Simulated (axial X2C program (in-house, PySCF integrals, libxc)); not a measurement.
**Spin–orbit effects down a group: molecules with H, PBE0**

Computed with an axial X2C code built on PySCF integrals, spin-free (one-electron X2C) or two-component (2c: spin–orbit coupling with atomic mean-field Coulomb and Gaunt terms, which also bring small scalar terms), in Dyall basis sets with cores contracted in-house; open shells are unrestricted.

Basis sets: Cd dyall-cv3z, Cn dyall-cv3z, H dyall-v3z, Hg dyall-cv3z.

| molecule | spin-free state | Re (Å) | ωe (cm⁻¹) | De (eV) | 2c state | Re 2c (Å) | ωe 2c (cm⁻¹) | De 2c (eV) |
| --- | --- | --- | --- | --- | --- | --- | --- | --- |
| CdH | M_S = 1/2, Λ = 0 | 1.767 | 1437.0 | 0.85 | Ω = 1/2 | 1.767 | 1437.3 | 0.85 |
| HgH | M_S = 1/2, Λ = 0 | 1.755 | 1365.5 | 0.50 | Ω = 1/2 | 1.738 | 1417.5 | 0.55 |
| CnH | M_S = 1/2, Λ = 0 | 1.814 | 1117.3 | 0.19 | Ω = 1/2 | 1.649 | 1815.1 | 0.72 |

Each entry is the lowest single determinant of a limited PBE0 search at one distance. De goes to single-determinant-based atoms at the same level (for ions the charge split of lowest energy) and is withheld (n/a) where an atom does not fit its ground term or J level. Main or longest-lived isotopes.

Time and hardware: 6 timed runs behind this (inputs of 2 atoms) took 3.3 to 13 s of wall time each (median 8.6 s), on one thread of various Arm Neoverse and Intel Xeon processors. The hosts were shared with other jobs, which can slow a run.
